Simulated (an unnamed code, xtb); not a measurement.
Isomers of C4H12BN in order of energy

7 gas-phase structures of C4H12BN, from a drawn sample of its isomers (lower ones may exist). Each was relaxed with GFN2-xTB; where two conformers were screened, the lower at r2SCAN-D4/def2-SVP is listed:

A. `CB(N)C(C)C`, a singlet
B. `BN(CC)CC`, a singlet
C. `BN[C@H](C)CC`, a singlet
D. `CCNB(C)C`, a singlet
E. `CC(C)CBN`, a singlet
F. `CCCB(C)N`, a singlet
G. `CC1(C)C[BH2-][NH2+]1`, a singlet

Which do you expect lowest at r2SCAN-D4/def2-SVP, and how would the others follow?

Calculated order at r2SCAN-D4/def2-SVP: F (0.000), A (0.046), D (0.130), E (0.417), C (0.922), B (1.245), G (1.860) eV.

Energies above the lowest of each column, in eV; the last columns are at PBE0-D3(BJ)/def2-SVP geometries and were run for some of them only (a dash: not run or not comparable):

```csv
structure,GFN2-xTB,HF/STO-3G,r2SCAN-D4/def2-SVP,PBE0-D3(BJ)/def2-SVP,CCSD(T)/def2-SVP + ΔMP2/def2-TZVPP
F,0.528,0.059,0.000,0.000,0.000
A,0.562,0.110,0.046,0.053,0.029
D,0.407,0.000,0.130,0.130,0.194
E,0.344,0.444,0.417,0.398,0.369
C,0.000,0.649,0.922,–,–
B,0.043,0.796,1.245,–,–
G,1.010,1.396,1.860,–,–
```

CCSD(T)/def2-SVP + ΔMP2/def2-TZVPP puts F lowest of those it was run on, with A within 1 kcal/mol; GFN2-xTB picks C, HF/STO-3G picks D. Flexible structures stand in one conformer each, not always the lowest. Frequencies (GFN2-xTB) were run for A, D, E, F alone. ΔMP2 is the change of the MP2 energy from the smaller to the larger basis.

Over these structures GFN2-xTB departs from r2SCAN-D4/def2-SVP by 0.638 eV on average once a common shift is removed. The r2SCAN-D4/def2-SVP energy: about 1.8 s on a shared host (unnamed code, xtb 6.7.1).

Hardware for the timed runs behind this: 4 threads of Arm Neoverse V1. The machines were shared with other jobs. The unnamed code was a development build.
